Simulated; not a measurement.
Geometry optimisation, DFT PBE-D3(BJ), scalar-relativistic, plane waves, PAW.

input.yaml

```yaml
crystal:
  lattice:
    - [5.863589, 0.0, 0.0]
    - [0.0, 5.863589, 0.0]
    - [0.0, 0.0, 5.863589]
  atoms:
    - { symbol: O, position: [0.1098865, 0.8764073, 0.09126] }
    - { symbol: H, position: [0.2076115, 1.002675, 0.1335885] }
    - { symbol: H, position: [-0.0061645, 0.9457636, -0.0036466] }
    - { symbol: O, position: [0.6732395, 0.3150589, 0.4760909] }
    - { symbol: H, position: [0.7137127, 0.4270071, 0.3615705] }
    - { symbol: H, position: [0.7387001, 0.1744061, 0.4193713] }
    - { symbol: O, position: [0.2881023, 0.6215354, 0.6555772] }
    - { symbol: H, position: [0.3455275, 0.739454, 0.7559913] }
    - { symbol: H, position: [0.3874054, 0.4927057, 0.6843386] }
    - { symbol: O, position: [1.0168612, 0.2998078, 0.1190296] }
    - { symbol: H, position: [0.9724213, 0.3652757, 0.2640277] }
    - { symbol: H, position: [0.8765726, 0.2364408, 0.05912] }
    - { symbol: O, position: [0.8771087, 0.7274232, 0.567858] }
    - { symbol: H, position: [0.7287488, 0.6970651, 0.6338364] }
    - { symbol: H, position: [0.9378658, 0.577298, 0.5353554] }
    - { symbol: O, position: [0.6067919, 0.8596467, 0.1354493] }
    - { symbol: H, position: [0.5807683, 0.8492378, -0.0273384] }
    - { symbol: H, position: [0.6870652, 0.7200088, 0.1720944] }
    - { symbol: Li, position: [0.1795273, 0.1101403, 0.5373955] }
    - { symbol: O, position: [0.4694662, 0.2565873, 0.0217109] }
    - { symbol: H, position: [0.5481447, 0.403564, 0.0310928] }
basis:
  ecutwfc: 420.0
kpoints:
  mp_grid: { grid: [1, 1, 1] }
hamiltonian:
  xc: pbe
  dispersion: d3bj
scf:
  occupations: { method: fermi_dirac, width: 0.02 }
  lower_state_search: "off"
relax:
  f_tol: 0.3
  max_steps: 15
  adjacent_minimum: "off"
```

Command:

```bash
$ dft run input.yaml --threads 1 --pin off --max-ram 3072MiB --backend cpu --events-out ev --progress --plain --runs-dir out
```

Where does it end, and by what steps?

It did not converge within its limit. Limits of this set-up: coarse k mesh. After 14 steps the energy has fallen by 5.490 eV; H2 moved furthest, 1.37 Å.

| step | energy less start (eV) | largest force component (eV/Å) | accepted |
| --- | --- | --- | --- |
| 0 | 0.0000 | 1.132 | yes |
| 1 | -1.4423 | 2.173 | yes |
| 2 | -2.3043 | 2.200 | yes |
| 3 | -3.1727 | 1.944 | yes |
| 4 | -3.7092 | 1.534 | yes |
| 5 | -4.1965 | 1.171 | yes |
| 6 | -4.5177 | 1.507 | yes |
| 7 | -4.7747 | 1.090 | yes |
| 8 | -4.8865 | 2.220 | yes |
| 9 | -5.0785 | 1.560 | yes |
| 10 | -5.2265 | 0.411 | yes |
| 11 | -5.3457 | 0.375 | yes |
| 12 | -5.4035 | 0.800 | yes |
| 13 | -5.4596 | 0.676 | yes |
| 14 | -5.4896 | 0.514 | yes |

```xyz
21
Lattice="5.8636 0.0000 0.0000 0.0000 5.8636 0.0000 0.0000 0.0000 5.8636" Properties=species:S:1:pos:R:3
O 0.865 5.793 -0.578
H 1.580 6.508 -0.376
H 0.051 6.305 -0.746
O 4.382 0.641 3.268
H 4.496 1.594 3.070
H 4.158 0.187 2.406
O 2.519 3.606 4.235
H 2.071 4.265 4.808
H 2.581 2.782 4.826
O 5.138 2.697 0.276
H 5.323 2.769 1.236
H 4.247 2.224 0.215
O 5.243 3.442 3.177
H 4.356 3.793 3.435
H 5.642 3.255 4.058
O 3.610 5.129 1.091
H 3.394 5.928 0.523
H 4.123 4.477 0.564
Li 1.116 -0.391 2.425
O 2.760 1.570 0.082
H 2.352 2.014 0.844
```

Time of the run: 29 s on 1 thread of Intel(R) Xeon(R) Processor @ 2.70GHz (shared host), peak memory 0.34 GiB.
